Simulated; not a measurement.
Species: C5H8, SMILES `C=CCC=C` (charge 0, multiplicity 1).

Give a relaxed geometry from B3LYP-D3(BJ)/def2-TZVP.

This is not unique; one that fits is the end point of this relaxation (other conformers can exist; outside a Z-matrix the atoms follow the SMILES, hydrogens last).
Cartesian coordinates (Å) in one orientation:
```xyz
13

C      1.966    -1.098    -0.733
C      0.954    -0.242    -0.785
C     -0.408    -0.479    -0.194
C     -0.726     0.510     0.894
C     -1.713     1.394     0.853
H      1.864    -2.065    -0.253
H      2.929    -0.868    -1.169
H      1.093     0.722    -1.267
H     -0.451    -1.496     0.207
H     -1.169    -0.404    -0.977
H     -0.066     0.484     1.756
H     -1.888     2.089     1.664
H     -2.386     1.452     0.004
```
